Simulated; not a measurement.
Results of a calculation; reference values are marked as such.
The curium ion Cm+ inside a hard spherical wall (all orbitals vanish at R), configuration held at [Rn] 5f7 7s2 and not refilled when levels cross. Level of theory: scalar-relativistic Kohn-Sham, PBE, spin-polarised, spherical densities, finite nucleus; open shells are filled with parallel spins first (spin-orbit coupling, left out, can overturn this in heavy ions); Fermi nuclear charge, rms radius 5.8153 fm (a radial shooting solver on a logarithmic mesh with Libxc functionals). Eigenvalues in eV for spin up, with the zero of energy where the potential of the charges vanishes at infinity; a dash marks a level that is unbound or too diffuse for the functional's potential to be trusted. A positive occupied level is held by the wall or, in an anion where self-interaction has pushed it up, behind a barrier. The pressure on the wall is -dE/dV.

| R (bohr) | E (hartree) | kinetic (hartree) | e(6s) | e(6p) | e(5f) | e(7s) | e(6d, empty) | e(7p, empty) | pressure (GPa) |
|---|---|---|---|---|---|---|---|---|---|
| free | -31199.3071 | 37332.895 | -65.208 | -34.777 | -16.111 | -10.706 | -9.132 | -5.961 | 0 |
| 10 | -31199.3069 | 37332.899 | -65.193 | -34.762 | -16.096 | -10.694 | -9.118 | -5.894 | 0.00793 |
| 6 | -31199.2547 | 37333.282 | -64.158 | -33.769 | -15.066 | -9.461 | -8.128 | -3.044 | 4.26 |
| 5 | -31199.1234 | 37334.004 | -62.834 | -32.533 | -13.731 | -7.130 | -6.625 | 1.329 | 21.8 |
| 3.5 | -31197.8392 | 37340.141 | -56.297 | -26.301 | -6.690 | 9.925 | 2.659 | 27.788 | 440 |
| 3 | -31195.9282 | 37348.656 | -49.881 | -19.435 | 0.612 | 30.264 | 13.146 | 55.491 | 1550 |
| 2 | -31173.6711 | 37433.260 | -2.020 | 41.224 | 49.121 | 194.05 | 99.633 | 252.41 | 35200 |

Timing: 7 timed runs behind this took 0.38 to 0.48 s of wall time each (median 0.42 s), on one thread (processor not recorded).
